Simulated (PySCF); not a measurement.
Cl$_{2}$O$_{2}$W, charge +1, doublet, at a GFN2-xTB geometry (such geometries of metal compounds can be far from the true shape) (the multiplicity is a formal guess) (core potentials on W). Base run: DF-BLYP/def2-SVP (PySCF).

The PySCF input:
```python
from pyscf import gto, scf, dft

mol = gto.M(
    atom='''
W     0.20214214   -0.04016039    0.06643374
O     1.45911084   -0.60086055   -0.92435281
O     0.76262285    0.15945983    1.65452256
Cl   -0.51668921    1.83426238   -0.68033334
Cl   -1.40874539   -1.45172859    0.04754189
''',
    basis='def2-svp',
    ecp={'W': 'def2-svp'},
    charge=1,
    spin=1,
    verbose=4,
)

mf = dft.UKS(mol)
mf.xc = 'blyp'
mf = mf.density_fit(auxbasis='def2-universal-jkfit')
mf.kernel()
mf.analyze()
```

The base run was repeated with changes; each row names its change, and settings that it needs were set with it.

```tsv
change	ΔE vs base (kcal/mol)	outcome
base	0.000	converged
charge = 0; multiplicity = 1	(withheld)	converged
charge = 1; multiplicity = 4	-	not converged
charge = 2; multiplicity = 3	-	not converged
charge = 3; multiplicity = 2	-	not converged
charge = 1; multiplicity = 6	-	not converged
charge = 1; multiplicity = 6; reference = restricted open-shell	-	not converged
charge = 2; multiplicity = 3; reference = restricted open-shell	-	not converged
charge = 2; multiplicity = 1	-	not converged
reference = restricted open-shell	-	not converged
```

Task: Complete the blanks.

Result: 
- charge = 0; multiplicity = 1, ΔE vs base (kcal/mol): -253.4

Open shells are given as the SCF converged; they aren't shown to be the lowest states, and a large step between rows can be another state.

All states are at the same geometry, so the differences are vertical. Another spin state of an ion may lie lower. Anions depend strongly on diffuse functions, and one that lies above the neutral species isn't bound at this level. A row whose <S^2> is well above S(S+1) is a mixture of spin states.
